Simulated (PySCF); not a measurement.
Members of one series of related molecules.

All values: PBE0/pcSseg-1 (PySCF) at GFN2-xTB geometries, gas phase, one conformer each.

(1) Rank by LUMO energy, highest first.
A. `C=C/N=C/C#CCN`
B. `C(/C=N/C(=O)C)#CCN`
C. `C=CC/N=C/C#CCN`

Results:

(1) C (-1.12 eV), A (-1.77 eV), B (-1.90 eV).

All values together:

| SMILES | formula | μ (D) | HOMO (eV) | LUMO (eV) | lowest IAO charge (e) | highest IAO charge (e) | lowest Hirshfeld charge (e) | highest Hirshfeld charge (e) |
| --- | --- | --- | --- | --- | --- | --- | --- | --- |
| CC(C)/N=C/C#CCN | C7H12N2 | 1.35 | -7.08 | -1.01 | -0.562 (N) | +0.250 (H) | -0.234 (N) | +0.113 (H) |
| C=CC/N=C/C#CCN | C7H10N2 | 1.27 | -7.12 | -1.12 | -0.561 (N) | +0.250 (H) | -0.234 (N) | +0.113 (H) |
| C=C/N=C/C#CCN | C6H8N2 | 1.23 | -6.83 | -1.77 | -0.561 (N) | +0.250 (H) | -0.234 (N) | +0.114 (H) |
| CC(C)(C)/N=C/C#CCN | C8H14N2 | 1.56 | -7.08 | -1.08 | -0.562 (N) | +0.250 (H) | -0.235 (N) | +0.113 (H) |
| CC(=O)/N=C/C#CCN | C6H8N2O | 3.67 | -7.27 | -1.90 | -0.557 (N) | +0.451 (C) | -0.275 (O) | +0.183 (C) |

Conformers: `[CH3:1][CH:2]([CH3:3])/[N:4]=[CH:5]/[C:6]#[C:7][CH2:8][NH2:9]` with C1–C2–N4–C5 122°, C7–C8–N9–H 59° and -59°; `[CH2:1]=[CH:2][CH2:3]/[N:4]=[CH:5]/[C:6]#[C:7][CH2:8][NH2:9]` with C1–C2–C3–N4 131°, C2–C3–N4–C5 -120°, C7–C8–N9–H -59° and 59°; `[CH2:1]=[CH:2]/[N:3]=[CH:4]/[C:5]#[C:6][CH2:7][NH2:8]` with C1–C2–N3–C4 180°, C6–C7–N8–H 59° and -59°; `[CH3:1][C:2]([CH3:3])([CH3:4])/[N:5]=[CH:6]/[C:7]#[C:8][CH2:9][NH2:10]` with C8–C9–N10–H 59° and -59°; `[CH3:1][C:2](=[O:3])/[N:4]=[CH:5]/[C:6]#[C:7][CH2:8][NH2:9]` with C1–C2–N4–C5 -114°, C7–C8–N9–H -59° and 60°.

Cost: 5 timed runs behind this (PBE0/pcSseg-1 NMR shielding; inputs of 16 to 24 atoms) needed 22 to 53 s of wall time each (median 33 s), on one thread of Arm Neoverse V1. The hosts were shared with other jobs, which can slow a run.
